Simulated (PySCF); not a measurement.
Compound: C7H7BO2.
Atom-mapped SMILES: `[OH:1][B:2]1[O:3][CH2:4][c:5]2[cH:6][cH:7][cH:8][cH:9][c:10]21` (hydrogens: H11 on O1; H12, H13 on C4; H14 on C6; H15 on C7; H16 on C8; H17 on C9)

Torsions of this conformer, `[OH:1][B:2]1[O:3][CH2:4][c:5]2[cH:6][cH:7][cH:8][cH:9][c:10]21`: H–O1–B2–O3 0°.

The closed-shell ground state was solved at several levels (PySCF, density fitting, gas phase, non-relativistic). Isolated species at its PBE0-D3(BJ)/def2-SVP geometry (one conformer only).

| level | basis functions | total energy (Eh) | HOMO (eV) | LUMO (eV) | gap (eV) | dipole (D) |
| --- | --- | --- | --- | --- | --- | --- |
| PBE0/pcSseg-1 | 205 | -445.8085 | -7.25 | -0.80 | 6.45 | 1.43 |
| PBE0/def2-SVPD | 262 | -445.5621 | -7.26 | -0.86 | 6.40 | 1.42 |

**Question.** Estimate the row for PBE/pcSseg-1, a basis of 205 functions; the other rows only guide the guess.

**Answer.** Total energy -445.7833 Eh, HOMO -6.23 eV, LUMO -1.64 eV, gap 4.59 eV, dipole 1.35 D.

**Question.** Over all these levels, which gives the widest orbital gap and which the narrowest?

**Answer.** PBE0/pcSseg-1 (global hybrid, 25 % exact exchange) has the widest, 6.45 eV, and PBE/pcSseg-1 (GGA) the narrowest, 4.59 eV. The two share the basis. From the narrowest to the widest the HOMO moves by -1.02 eV and the LUMO by +0.84 eV.

**Question.** How far do the dipole and the HOMO energy spread over the levels?

**Answer.** The dipole runs from 1.35 to 1.43 D (mean 1.40 D) and the HOMO from -7.26 to -6.23 eV.

Wall time of the runs with 17 atoms in the input: PBE0/pcSseg-1 NMR shielding, 33 s; PBE/pcSseg-1 NMR shielding, 44 s; TDDFT PBE0/def2-SVPD, 2.9 min. They ran on one thread (processor not recorded). Each time covers all that its run computed.
